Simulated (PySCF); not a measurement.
Several species in one continuum solvent.

Computed with PySCF at PBE0/pcSseg-1, non-relativistic, each on one gas-phase PBE0-D3(BJ)/def2-SVP geometry that isn't relaxed in the solvent. The solvent is an IEF-PCM continuum (Bondi radii, 1.10 Å for H, scaled by 1.2). The model holds no explicit solvent molecules, cavitation or dispersion.

Question: Order them by E(solvent) − E(gas) in chloroform (ε = 4.711), most negative first (kJ/mol).
A. `[CH3:1][CH2:2]/[CH:3]=[CH:4]\[Cl:5]` with C1–C2–C3–C4 115°
B. `CN(C)C1=CC=NC=C1`
C. `CC(C)(C)[P@@]1(=O)C=C1F`
D. `CN(C)c1cccnc1`

Answer: C (-23.8), B (-22.8), D (-20.5), A (-6.7).

```csv
SMILES,charge,ΔE (kJ/mol),polarisation term (kJ/mol),HOMO shift (eV),dipole gas (D),dipole solvent (D),atoms
CC(C)(C)[P@@]1(=O)C=C1F,0,-23.8,-27.3,-0.08,3.86,4.76,19
CN(C)c1ccncc1,0,-22.8,-26.6,+0.04,4.83,6.09,19
CN(C)c1cccnc1,0,-20.5,-23.7,+0.03,3.90,4.91,19
CC/C=C\Cl,0,-6.7,-7.4,+0.01,1.67,2.07,12
```

The polarisation term is half the interaction of the solute with the induced surface charges.

Run times: 8 timed runs behind this (PBE0/pcSseg-1 NMR shielding; inputs of 12 to 19 atoms) took 9.1 to 76 s of wall time each (median 45 s), on one thread (processor not recorded).
